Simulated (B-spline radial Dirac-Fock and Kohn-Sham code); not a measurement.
## Photoemission from Db³⁺ at 1020 eV, detector at θ = 54.7°, φ = 0°

System: the Db³⁺ ion in the configuration [Rn] 5f14 6d2 (predicted ground configuration). These are calculated numbers from a B-spline atomic structure program; the model is Dirac-Hartree-Slater photoionisation with a Latter tail; cross sections with all multipoles, angular parameters from the dipole term and its interference with E2. Thresholds are orbital energies of the model. For linearly polarised light dσ/dΩ = σ/(4π) [1 + β P₂(cos θ) + (δ + γ cos²θ) sin θ cos φ], with θ from the polarisation vector and φ the angle between the beam and the projection of the electron momentum on the plane normal to the polarisation. The dipole factor is 1 + βP₂ and the non-dipole term is the rest of the bracket. Open shells are filled statistically over j.

```tsv
subshell	threshold (eV)	σ (kb)	β	γ	δ	dipole factor	non-dipole term	dσ/dΩ (kb/sr)
4f5/2	790.1	1310	0.38	-0.04	-0.005	1.000	-0.015	103
4f7/2	764.7	1710	0.38	-0.04	-0.007	1.000	-0.016	134
5s	591.7	18.4	0.51	0.46	0.019	1.000	+0.140	1.67
5p1/2	502.4	12.0	0.02	0.19	0.072	1.000	+0.110	1.06
5p3/2	364.0	74.2	0.52	0.25	0.056	1.000	+0.114	6.58
5d3/2	232.4	73.6	0.26	0.22	0.067	1.000	+0.113	6.52
5d5/2	212.1	119	0.84	0.29	0.036	1.001	+0.109	10.5
5f5/2	61.87	132	0.81	-0.03	0.004	1.001	-0.004	10.5
5f7/2	58.27	170	0.86	-0.04	0.006	1.001	-0.005	13.5
6s	118.3	5.01	0.84	0.57	0.010	1.001	+0.165	0.464
6p1/2	89.23	2.90	0.36	0.56	0.014	1.000	+0.163	0.269
6p3/2	64.72	13.6	0.76	0.32	0.026	1.001	+0.109	1.20
6d3/2	32.72	1.50	0.47	0.25	0.033	1.000	+0.095	0.131
6d5/2	30.87	2.26	1.00	0.27	0.015	1.001	+0.087	0.196
```
